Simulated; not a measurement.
Reactions of ClGeH$_{5}$OSi (`O[SiH](Cl)[GeH3]`).

Computed with an electronic-structure code on PBE0-D4/def2-TZVP structures; ΔE is electronic, products minus reactants. CCSD(T)/CBS is the MP2 limit (def2-TZVPP, def2-QZVPP) plus CCSD(T) − MP2 in def2-TZVPP, frozen cores. This one scheme is used for every species. DFT in def2-TZVPP. B3LYP here is the variant with VWN-RPA as its local correlation; programs differ in this. Elements past krypton have def2 core potentials. For Br, Cd, Ga, Ge outer-core shells are correlated without core-valence functions, which leaves a few kJ/mol of doubt a bond. Scalar relativity is left out up to krypton. Each species was taken in one conformer, which may not be the lowest. Close contacts that the SMILES don't draw, and that count in the energies: Ga···O 2.24 Å in `O[SiH]([GeH3])[CH2][GaH2]`.

| reaction | PBE-D4 (kJ/mol) | ωB97X-V (kJ/mol) | B3LYP-D4 (kJ/mol) |
| --- | --- | --- | --- |
| `O[SiH](Cl)[GeH3]` + H₂ → `Cl[SiH2][GeH3]` + H₂O | 75 | 77 | 80 |
| `O[SiH](Cl)[GeH3]` + CH₃OH → `CO[SiH](Cl)[GeH3]` + H₂O | 5 | 4 | 3 |
| `O[SiH](Cl)[GeH3]` + SiH₄ → `O[SiH]([SiH3])[GeH3]` + HCl | 97 | 111 | 110 |
| `O[SiH](Cl)[GeH3]` + `[CH3][GaH2]` → `O[SiH]([GeH3])[CH2][GaH2]` + HCl | 66 | 69 | 71 |
| `O[SiH](Cl)[GeH3]` + `C[CH2][Cd][CH3]` → `C[SiH](Cl)[GeH3]` + `C[CH2][Cd][OH]` | 43 | 48 | 49 |
| `O[SiH](Cl)[GeH3]` + H₂S → `O[SiH](S)[GeH3]` + HCl | 39 | 46 | 45 |
| `O[SiH](Cl)[GeH3]` + NH₃ → `N[SiH](O)Cl` + GeH₄ | -47 | -64 | -61 |
| `O[SiH](Cl)[GeH3]` + `C[SiH](O)O` → `O[SiH](O)C[SiH](O)Cl` + GeH₄ | -24 | -33 | -31 |
| `O[SiH](Cl)[GeH3]` + HBr → `O[SiH](Cl)Br` + GeH₄ | -81 | -91 | -88 |
| `O[SiH](Cl)[GeH3]` → `[Cl][GeH3]` + `O[SiH]` | 238 | 239 | 227 |

Problem. Give the CCSD(T)/CBS values in the same order. (Best estimate.)

Solution. The calculation gave: 76, 0, 111, 63, 49, 43, -62, -31, -91, 236 kJ/mol.

Largest T1 diagnostic: 0.016, for `O[SiH]`.

Wall-clock times of runs on species here (2 to 14 atoms): PBE-D4/def2-TZVPP single point (25 runs), 0.1 to 11 s each on 2 to 4 threads, plus one NVIDIA H100 GPU for 2 of the runs; PBE0-D4/def2-TZVP vibrational analysis (20 runs), 0.15 s to 2.7 min each on 2 to 4 threads, plus one NVIDIA H100 GPU for one of the runs. They ran on various AMD EPYC and Arm Neoverse processors (where recorded). Some hosts and some GPUs were shared, so the times are rough. The program was a development build.
